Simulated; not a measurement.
A set of 12 reactions (redistribution), with CCSD(T)/CBS values in kJ/mol:

| reaction | ΔE |
| --- | --- |
| `C[SiH2][CH2][AlH2]` + `FC1=N[SiH]1F` → `F[SiH2][CH2][AlH2]` + `C[SiH]1N=C1F` | -14.4 |
| `[NH2][Al]([F])[Cl]` + `NC=[Se]` → `[NH2][AlH][Cl]` + `NC(F)=[Se]` | 239.4 |
| `[CH3][AlH][SiH2]CF` + `BCBr` → `[CH3][AlH][Br]` + `BC[SiH2]CF` | -206.5 |
| `N=C([SiH3])BO` + `C[SiH2]NCF` → `FCN[SiH2][SiH3]` + `CC(=N)BO` | 16.7 |
| `CN[SiH2]C=O` + `CBC` → `C[SiH2]C=O` + `CBNC` | -95.2 |
| `[Cl][Sn]([Cl])([Cl])[Br]` + `[CH3][Ge]([OH])([F])[F]` → `[OH][Sn]([Cl])([Cl])[Br]` + `[CH3][Ge]([F])([F])[Cl]` | 34.2 |
| `N[SiH](F)BCl` + `F[SiH2][SiH]1C[SiH2]1` → `N[SiH](F)[SiH2]F` + `ClB[SiH]1C[SiH2]1` | -3.4 |
| `[NH2][Sc]([NH2])[Cl]` + `OB1CC1Br` → `[NH2][Sc]([OH])[Cl]` + `NB1CC1Br` | -81.4 |
| `C[SiH](C)OP` + `F[SiH]([SiH3])[SiH3]` → `F[SiH]([SiH3])P` + `C[SiH](C)O[SiH3]` | -143.0 |
| `N[SiH2][TeH]` + `N[SiH2][AlH][S][SiH3]` → `N[SiH2][AlH][TeH]` + `N[SiH2]S[SiH3]` | -1.6 |
| `CN([SiH3])[SiH2]O` + `BNCC` → `CN([SiH3])[SiH3]` + `BNC(C)O` | 158.2 |
| `[F][Ti]([SH])([SH])[SH]` + `C[NH][AlH][F]` → `[F][Ti]([F])([SH])[SH]` + `C[NH][AlH][SH]` | 14.7 |

Program: an electronic-structure code. Geometries: PBE0-D4/def2-TZVP. ΔE: electronic, gas phase. CBS: MP2 limit from def2 TZ/QZ plus the TZ coupled-cluster correction, frozen cores. DFT in def2-TZVPP. B3LYP here is the variant with VWN-RPA as its local correlation; programs differ in this. def2 core potentials past Kr. For Br, Ge, Sc, Se, Sn, Te, Ti outer-core shells are correlated without core-valence functions, which leaves a few kJ/mol of doubt a bond. Scalar relativity is left out up to krypton. One conformer a species, not always the lowest. Close contacts that the SMILES don't draw, and that count in the energies: F···Al 2.06 Å in `[CH3][AlH][SiH2]CF`; Br···B 2.32 Å in `BCBr`; H···Al 2.00 Å in `N[SiH2][AlH][S][SiH3]`.

Task: Give the mean, mean absolute and largest difference (level minus CCSD(T)/CBS, kJ/mol) for: PBE-D4, PBE0-D4, B3LYP-D4, B2PLYP, r2SCAN, PBE0, B3LYP, HF/def2-TZVPP, MP2/def2-TZVPP, CCSD/def2-TZVPP, HF/def2-QZVPP, MP2/def2-QZVPP, SCS-MP2/def2-QZVPP, MP2/CBS(def2). (Estimate.)

Result: the program gave:
| level | mean | mean absolute | largest |
| --- | --- | --- | --- |
| PBE-D4 | -3.2 | 11.3 | -26.1 |
| PBE0-D4 | -3.3 | 7.4 | -20.3 |
| B3LYP-D4 | -2.2 | 3.4 | -12.0 |
| B2PLYP | -1.9 | 2.1 | -6.2 |
| r2SCAN | -3.6 | 5.5 | -16.5 |
| PBE0 | -4.2 | 6.9 | -20.4 |
| B3LYP | -3.8 | 5.0 | -12.2 |
| HF/def2-TZVPP | -6.2 | 11.4 | -43.1 |
| MP2/def2-TZVPP | 0.3 | 3.5 | 11.1 |
| CCSD/def2-TZVPP | -1.8 | 2.9 | -13.2 |
| HF/def2-QZVPP | -5.6 | 11.1 | -43.2 |
| MP2/def2-QZVPP | 1.0 | 4.8 | 14.6 |
| SCS-MP2/def2-QZVPP | 0.2 | 3.5 | -9.9 |
| MP2/CBS(def2) | 1.2 | 5.6 | 16.3 |

The largest T1 diagnostic in the set is 0.028, for `[F][Ti]([SH])([SH])[SH]` (customary mark 0.02).

CCSD(T)/CBS is a level of theory with its own doubt, and the functionals carry their triple-zeta basis error, so these figures describe this set and don't rank the functionals.

Wall times of runs on species here (5 to 15 atoms): PBE-D4/def2-TZVPP single point (48 runs), 0.9 to 8.5 s each on 2 to 4 threads, plus one NVIDIA H100 GPU for 2 of the runs; PBE0-D4/def2-TZVPP single point (48 runs), 1 to 15 s each on 2 to 4 threads, plus one NVIDIA H100 GPU for 2 of the runs; CCSD(T)/def2-QZVPP single point, 13 s on one NVIDIA H100 GPU, with 2 threads; MP2/def2-QZVPP single point (47 runs), 3.3 to 98 s each on 2 to 4 threads, plus one NVIDIA H100 GPU for 3 of the runs; PBE0-D4/def2-TZVP vibrational analysis (30 runs), 23 s to 5.3 min each on 2 to 4 threads; CCSD(T)/def2-TZVPP single point (48 runs), 3.7 s to 9.3 min each on 2 to 4 threads, plus one NVIDIA H100 GPU for 4 of the runs. They ran on various AMD EPYC, Arm Neoverse and Intel Xeon processors (where recorded). Some hosts and some GPUs were shared, so the times are rough. The program was a development build.
